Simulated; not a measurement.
Program: an electronic-structure code.

Input:

```yaml
crystal:
  periodic: [false, false, false]
  atoms:
    - { symbol: B, position_ang: [-0.377368, -0.391353, -0.097217] }
    - { symbol: O, position_ang: [-0.551593, 0.148737, 1.160019] }
    - { symbol: H, position_ang: [-1.338315, -0.15218, 1.629164] }
    - { symbol: O, position_ang: [0.674726, -0.046123, -0.833006] }
    - { symbol: H, position_ang: [1.247281, 0.596501, -0.368741] }
    - { symbol: Cl, position_ang: [-1.574512, -1.543252, -0.702594] }
    - { symbol: F, position_ang: [1.533571, 1.573236, 1.117929] }
    - { symbol: H, position_ang: [0.731009, 1.184734, 1.437645] }
basis:
  gaussian: { orbitals: def2-SVP }
hamiltonian:
  xc: cam_b3lyp
  dispersion: d4
neb:
  order_check: false
  images: 5
  f_tol: 0.03
  max_iterations: 8
  final_atoms:
    - { symbol: B, position_ang: [-0.377368, -0.391353, -0.097217] }
    - { symbol: O, position_ang: [-0.551593, 0.148737, 1.160019] }
    - { symbol: H, position_ang: [-1.338315, -0.15218, 1.629164] }
    - { symbol: O, position_ang: [0.674726, -0.046123, -0.833006] }
    - { symbol: H, position_ang: [1.247281, 0.596501, -0.368741] }
    - { symbol: Cl, position_ang: [-1.574512, -1.543252, -0.702594] }
    - { symbol: F, position_ang: [1.533571, 1.573236, 1.117929] }
    - { symbol: H, position_ang: [0.731009, 1.184734, 1.437645] }
  initial_path: idpp
```

Command:

```bash
$ dft run input.yaml --threads 4 --pin off --max-ram 5120MiB --backend cpu --events-out ev --progress --plain --runs-dir out
```

Q: Does this input run?

A: The input was rejected before any iteration.

```
Error: invalid value for `neb.final_atoms`: is identical to crystal.atoms — the two endpoints must differ for a path to exist
```

Run time: the CAM-B3LYP-D4/def2-SVP path search behind this (8 atoms in its input) lasted 0.03 s of wall time on 4 threads of Arm Neoverse V1. The host was shared, and the program was a development build.
